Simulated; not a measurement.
Nb, 41 electrons, occupied as [Kr] 4d3 5s1 5p1 (not the ground configuration). All-electron calculation, scalar-relativistic Kohn-Sham, LDA (Slater exchange, Perdew-Wang correlation), spin-polarised, spherical densities, point nucleus; open shells are filled with parallel spins first (spin-orbit coupling, left out, can overturn this in heavy ions). Program: a radial shooting solver on a logarithmic mesh with Libxc functionals.

Local quantities along the radius. ELF = 1/(1 + alpha^2) is the electron localisation function; alpha = (tau - tau_W)/tau_unif compares the Pauli kinetic energy density with that of the uniform gas (summed over spins). tau is taken from the large components.

```
   r/bohr * ELF (the largest magnitude, 1, reaches the edge; | marks zero)
 0.001221 |                                                      *
 0.001641 |                                                      *
 0.002224 |                                                      *
  0.00299 |                                                      *
  0.00402 |                                                      *
 0.005449 |                                                      *
 0.007326 |                                                      *
 0.009928 |                                                      *
  0.01335 |                                                      *
  0.01795 |                                                     *
  0.02432 |                                                   *
   0.0327 |                                         *
  0.04396 |                      *
  0.05958 |                *
  0.08011 |                             *
   0.1077 |                                         *
    0.146 |                                     *
   0.1962 |                 *
    0.266 |                     *
   0.3576 |                                        *
   0.4808 |                                        *
   0.6516 |                *
    0.876 |                *
    1.178 |                                         *
    1.596 |                                  *
    2.146 |                 *
    2.885 |                    *
     3.91 |                            *
    5.257 |                       *
    7.125 |        *
    9.579 |*
    12.88 *
```

On this mesh the ELF has minima near r = 0.060, 0.23, 0.75, 2.5 bohr, which separate the shells, and maxima near 0.13 (0.77), 0.42 (0.78), 1.2 (0.76), 3.9 (0.54).

Time and hardware: the run behind this took 0.28 s of wall time on one thread (processor not recorded).
